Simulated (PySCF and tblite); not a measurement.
The numbers below are computed, except where a source is named.
Dynamics report: rotation

System: C₇H₆S, numbered as in [S:1]=[CH:2][c:3]1[cH:4][cH:5][cH:6][cH:7][cH:8]1.

Motion: rotation about the C3–C2 bond (torsion C4–C3–C2–S1 from 0° to 180°, rising). Geometries: GFN2-xTB; energies: PBE0/pcSseg-1 + D3(BJ); zero-point and thermal terms from GFN2-xTB harmonic modes (soft modes blended into free rotors). Rate constants are transition-state-theory values, counting equivalent paths, without tunnelling. Shieldings: GIAO at the same DFT level; methyl-like tops are averaged, other torsions stay as in the two minima; line shapes leave out couplings. (PySCF 2.14 with density fitting, tblite 0.8.)

```csv
point,symmetry,E(GFN2) kcal/mol,E(DFT) kcal/mol,ZPE change kcal/mol,lowest mode cm⁻¹,dipole D
start,Cs,0.0,0.0,0.00,76,3.35
saddle,Cs,7.3,9.1,-0.47,127i,2.21
end,Cs,0.0,0.0,0.00,76,3.35
```

```json
{
 "Electronic barrier": "9.1 kcal/mol",
 "Barrier with zero-point energy": "8.6 kcal/mol",
 "ΔH‡ (298 K)": "8.3 kcal/mol",
 "ΔS‡ (298 K, symmetry apart)": "-2.3 cal/(mol K)",
 "Paths": "2 equivalent paths",
 "End point": "the same structure with atoms interchanged, or its mirror image",
 "Mean lifetime of the start against this motion at 298 K": "290 ns",
 "Cost": "80 s on 1 thread of Intel Xeon Platinum 8259CL @ 2.50GHz (shared host) (rough), peak memory 0.87 GiB, launched as `OMP_NUM_THREADS=1 python ens_run.py task.json out`"
}
```

```
T/K  ΔG‡ kcal/mol    k s⁻¹
150           8.7      1.2
200           8.8     2110
250           8.9  1.9×10⁵
298           8.9  3.5×10⁶
350           9.0  3.3×10⁷
400           9.2  1.7×10⁸
500           9.4  1.6×10⁹
```

ΔG and ΔG‡ leave out symmetry numbers and mirror images; rates count paths: 2 out.

Sites that the motion interchanges:

| nucleus | site | ppm | scale |
| --- | --- | --- | --- |
| ¹³C | C4 | 133.9 | δ against TMS |
| ¹³C | C8 | 141.1 | δ against TMS |
| ¹H | H on C4 | 8.95 | δ against TMS |
| ¹H | H on C8 | 7.72 | δ against TMS |
| ¹³C | C5 | 134.7 | δ against TMS |
| ¹³C | C7 | 134.1 | δ against TMS |

```
nucleus              sites  ¹H MHz  spread Hz  coalescence K  k there s⁻¹
    ¹³C            C4 / C8      60        109            182          240
    ¹³C            C4 / C8      80        145            184          321
    ¹³C            C4 / C8      90        163            186          366
     ¹H  H on C4 / H on C8      60         74            180          163
     ¹H  H on C4 / H on C8      80         99            182          218
     ¹H  H on C4 / H on C8      90        111            182          246
    ¹³C            C5 / C7      60          9            165           19
    ¹³C            C5 / C7      80         12            167           25
    ¹³C            C5 / C7      90         13            168           28
```
